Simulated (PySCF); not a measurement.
## Radial density of Lr(3+) (lawrencium, charge +3)

M06-L, [Rn] 5f14, closed-shell 1S. All numbers are calculated (PySCF 2.14, the spin-free X2C one-electron Hamiltonian (Gaussian nucleus), in cc-pVTZ-X2C (11s10p8d6f3g1h, 161 functions)).

| r (bohr) | 4πr²ρ (e/bohr) |
| --- | --- |
| 0.0107 | 142.1 |
| 0.0179 | 142.9 |
| 0.0302 | 204.8 |
| 0.0507 | 177.8 |
| 0.0854 | 192.8 |
| 0.144 | 155.1 |
| 0.241 | 155.9 |
| 0.406 | 65.66 |
| 0.683 | 52.19 |
| 1.15 | 20.52 |
| 1.93 | 4.210 |
| 3.25 | 0.1029 |
| 5.47 | 0.0001352 |

Densities and radii are taken from the X2C orbitals without a picture-change correction, which distorts them close to the nucleus.

Spin-orbit coupling, which splits the p, d and f shells strongly at this Z, is absent.

Cost: the PySCF run behind this took 12 s of wall time on 2 threads of Arm Neoverse V2. The host was shared with other jobs. Work shared with other runs, such as the integrals, isn't counted.
